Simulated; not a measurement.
Two structures of CH8OSSi, singlet, reached by relaxing down either side of one saddle point (PBE0-D4/def2-TZVP). Energies are electronic, without zero-point energy. Basis: def2-TZVPP and def2-QZVPP; cores frozen in the correlated methods. Extrapolation: Hartree–Fock as exp(−7.88 √X), correlation as X^−2.97. First:

```csv
atom,x (Å),y (Å),z (Å)
Si1,-1.0877,0.9715,1.1143
O2,-0.1383,0.0386,0.1428
C3,-0.6701,-0.9919,-0.6650
H4,-2.0949,1.7120,0.3056
H5,-0.1739,1.9130,1.7989
H6,-1.8120,0.1266,2.1032
H7,1.9703,-0.0516,-0.1129
S8,3.2015,-0.4112,-0.5254
H9,-1.3671,-0.5918,-1.4095
H10,0.1585,-1.4757,-1.1845
H11,-1.1913,-1.7420,-0.0602
H12,3.2051,0.5025,-1.5073
```

Second:

Si1  (0.386, 1.328, 1.392)
O2  (-0.782, -0.239, -1.330)
C3  (-1.037, -1.595, -1.053)
H4  (-0.360, 2.240, 0.496)
H5  (0.889, 2.088, 2.564)
H6  (-0.455, 0.198, 1.848)
H7  (0.166, -0.087, -1.238)
S8  (2.030, 0.402, 0.355)
H9  (-2.116, -1.742, -1.116)
H10  (-0.557, -2.265, -1.777)
H11  (-0.713, -1.884, -0.045)
H12  (2.548, 1.557, -0.096)
(Å)

Problem. Which bonds change from the first to the second?

Solution. CH₆OSi ([CH3][O][SiH3]) + H₂S → SiH₄S ([SiH3][SH]) + CH₄O ([CH3][OH]); bonds formed: Si1–S8, O2–H7; bonds broken: Si1–O2, H7–S8.

Problem. Give the saddle point's structure and its height above each. (An estimate is asked for; the value comes from the calculation.)

Solution. The calculation gives: 125.3 kJ/mol above the first and 95.1 kJ/mol above the second (CCSD(T) at an estimated basis limit (MP2 extrapolated from triple and quadruple zeta, plus CCSD(T) − MP2 in triple zeta)).
Si1  (-0.107, 0.917, 0.903)
O2  (0.016, -0.181, -0.544)
C3  (-0.981, -1.106, -0.990)
H4  (-1.581, 1.075, 0.609)
H5  (0.379, 2.311, 0.802)
H6  (-0.123, 0.262, 2.233)
H7  (1.022, -0.482, -0.372)
S8  (2.318, 0.134, 0.777)
H9  (-1.953, -0.644, -0.829)
H10  (-0.825, -1.293, -2.051)
H11  (-0.911, -2.035, -0.422)
H12  (2.745, 1.043, -0.115)
(Å)

T1 diagnostic: at most 0.012.

Labels in which every atom is bracketed show which atoms are joined, not bond orders.

For scale, one of the runs: CCSD(T)/def2-TZVPP, 258 basis functions, launched by `dft run in.yaml --threads 4 --pin off --events-out ev --progress --plain --max-ram 9574MiB`. Hardware: 4 CPU threads of an Intel Xeon, shared host. Wall time 2.7 min; peak host memory 5.7 GiB.
